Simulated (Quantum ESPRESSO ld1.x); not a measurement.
Th III, 88 electrons, occupied as [Rn] 5f1 6d1.

All-electron calculation, Dirac Kohn-Sham, PBEsol, spin-unpolarised, spherical densities, point nucleus; open shells fill j = l - 1/2 first. Program: ld1.x of Quantum ESPRESSO 7.5.

Energy parts (hartree):
total: -26529.25
kinetic: 32176.42
electron-nucleus: -68154.38
Hartree: 9901.49
exchange-correlation: -452.78

Orbitals (lengths in bohr, moments of r in powers of bohr):
orbital,occ.,eigenvalue (hartree),<1/r>,<r^4>,small-component weight
1s1/2,2,-4034.7056,118.3,2.197e-07,1.21e-01
2s1/2,2,-747.5786,29.75,0.00003017,2.84e-02
2p1/2,2,-720.2508,29.64,0.00001739,2.85e-02
2p3/2,4,-594.0843,22.21,0.00003172,2.43e-02
3s1/2,2,-187.5241,10.84,0.001076,9.72e-03
3p1/2,2,-175.1420,10.73,0.0009169,9.67e-03
3p3/2,4,-146.2456,8.773,0.001422,8.43e-03
3d3/2,4,-126.5283,8.677,0.0009060,8.33e-03
3d5/2,6,-120.6003,8.274,0.001028,8.01e-03
4s1/2,2,-47.3410,4.639,0.02215,3.49e-03
4p1/2,2,-41.8097,4.525,0.02272,3.39e-03
4p3/2,4,-34.3593,3.849,0.03403,2.91e-03
4d3/2,4,-25.5166,3.667,0.03631,2.71e-03
4d5/2,6,-24.1393,3.525,0.04067,2.59e-03
4f5/2,6,-12.5359,3.248,0.04575,2.25e-03
4f7/2,8,-12.1849,3.194,0.04838,2.20e-03
5s1/2,2,-10.6549,2.038,0.4179,1.09e-03
5p1/2,2,-8.5514,1.924,0.5112,9.99e-04
5p3/2,4,-6.8440,1.676,0.7749,8.39e-04
5d3/2,4,-3.7790,1.448,1.393,6.52e-04
5d5/2,6,-3.5295,1.396,1.582,6.17e-04
6s1/2,2,-2.0417,0.8537,10.40,2.60e-04
6p1/2,2,-1.4482,0.7529,17.05,2.06e-04
6p3/2,4,-1.1713,0.6542,27.74,1.62e-04
6d3/2,1,-0.5129,0.4507,129.7,7.74e-05
5f5/2,1,-0.5052,0.8207,24.88,2.33e-04
6d5/2,0,-0.4908,0.4338,149.1,7.21e-05
5f7/2,0,-0.4833,0.7984,28.26,2.22e-04

The highest occupied level is 5f5/2 at -13.747 eV. Summed over all electrons, <r^2> = 62.49 bohr^2, which gives a Langevin (diamagnetic) susceptibility term of -49.5 x 10^-6 cm^3/mol. For comparison, the ionisation energy in NIST's Atomic Spectra Database is 18.32 eV (semi-empirical). In exact Kohn-Sham theory the highest level is minus the ionisation energy, but local and semilocal functionals leave it too shallow, through self-interaction and a potential that decays too fast; potentials with the right tail come closer.

Beside tabulated values, note that spin-unpolarised runs miss the spin-polarisation part of the exchange energy of open shells.

Time and hardware: the run behind this took 0.96 s of wall time on one thread (processor not recorded).
